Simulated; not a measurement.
Reactions of `NCOCF`.

Isolated molecules relaxed with PBE0-D4/def2-TZVP; ΔE leaves out vibrations. CCSD(T)/CBS adds triple-zeta CCSD(T) − MP2 to the extrapolated MP2 energy (def2 sets, frozen cores). This one scheme is used for every species. Functionals use def2-TZVPP. B3LYP here is the variant with VWN-RPA as its local correlation; programs differ in this. For Se outer-core shells are correlated without core-valence functions, which leaves a few kJ/mol of doubt a bond. Scalar relativity is left out up to krypton. One conformer a species, not always the lowest.

```json
{"reaction": "`NCOCF` + `CC` → `CCCOCF` + NH₃", "B3LYP-D4 (kJ/mol)": "-7", "ωB97X-V (kJ/mol)": "-9", "r2SCAN-D4 (kJ/mol)": "-7", "CCSD(T)/CBS(def2) (kJ/mol)": "-15"}
{"reaction": "`NCOCF` + H₂S → `FCOCS` + NH₃", "B3LYP-D4 (kJ/mol)": "8", "ωB97X-V (kJ/mol)": "9", "r2SCAN-D4 (kJ/mol)": "8", "CCSD(T)/CBS(def2) (kJ/mol)": "4"}
{"reaction": "`NCOCF` + H₂O → `NCOCO` + H–F", "B3LYP-D4 (kJ/mol)": "28", "ωB97X-V (kJ/mol)": "27", "r2SCAN-D4 (kJ/mol)": "29", "CCSD(T)/CBS(def2) (kJ/mol)": "21"}
{"reaction": "`NCOCF` + `C[SeH]` → `C[Se]CN` + `OCF`", "B3LYP-D4 (kJ/mol)": "-16", "ωB97X-V (kJ/mol)": "-10", "r2SCAN-D4 (kJ/mol)": "-16", "CCSD(T)/CBS(def2) (kJ/mol)": "-20"}
{"reaction": "`NCOCF` + `NCN` → `NCC(N)N` + `OCF`", "B3LYP-D4 (kJ/mol)": "-21", "ωB97X-V (kJ/mol)": "-24", "r2SCAN-D4 (kJ/mol)": "-24", "CCSD(T)/CBS(def2) (kJ/mol)": "-32"}
```

Largest T1 diagnostic: 0.012, for `FCOCS`.

Wall times of runs on species here (2 to 15 atoms): PBE0-D4/def2-TZVPP single point (14 runs), 0.15 to 3.3 s each on 2 to 4 threads, plus one NVIDIA H100 GPU for one of the runs; PBE0-D4/def2-TZVP vibrational analysis (9 runs), 0.8 to 97 s each on 2 to 4 threads. They ran on various AMD EPYC, Arm Neoverse and Intel Xeon processors (where recorded). Some hosts and some GPUs were shared, and the program was a development build.
